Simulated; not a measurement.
Values are calculated unless marked as measured or tabulated.
Isoelectronic series with 37 electrons, all held in the configuration [Kr] 5s1, which need not be the ground one along the series. Level of theory: Dirac Kohn-Sham, LDA (Slater exchange, Perdew-Wang correlation), spin-unpolarised, spherical densities, point nucleus (a radial shooting solver on a logarithmic mesh with Libxc functionals). Total energies (hartree) and orbital eigenvalues (hartree):

| ion | E (hartree) | 5s1/2 | 4p3/2 | 4p1/2 | 4s1/2 |
|---|---|---|---|---|---|
| Rb | -2977.90177 | -0.08683 | -0.57845 | -0.61144 | -1.17444 |
| Rh8+ | -4762.15062 | -3.49691 | -6.67582 | -6.85379 | -8.00685 |
| I16+ | -7013.33877 | -9.93121 | -17.21637 | -17.73534 | -19.50087 |
| Pm24+ | -9752.9948 | -19.23339 | -31.95862 | -33.14361 | -35.55427 |
| Tm32+ | -13011.1949 | -31.46858 | -50.89265 | -53.24918 | -56.34925 |
| Ir40+ | -16828.5346 | -46.77719 | -74.06063 | -78.34534 | -82.19317 |
| At48+ | -21260.3637 | -65.36796 | -101.5308 | -108.8538 | -113.5265 |
| Np56+ | -26384.2986 | -87.53698 | -133.3896 | -145.3708 | -150.9723 |
| Md64+ | -32314.2552 | -113.7108 | -169.7370 | -188.7606 | -195.4356 |
| Mt72+ | -39229.4927 | -144.5360 | -210.6806 | -240.3474 | -248.3091 |
| Ts80+ | -47444.8530 | -181.0875 | -256.3222 | -302.3635 | -311.9543 |

Run times: 11 timed runs behind this took 0.09 to 0.11 s of wall time each (median 0.1 s), on one thread (processor not recorded).
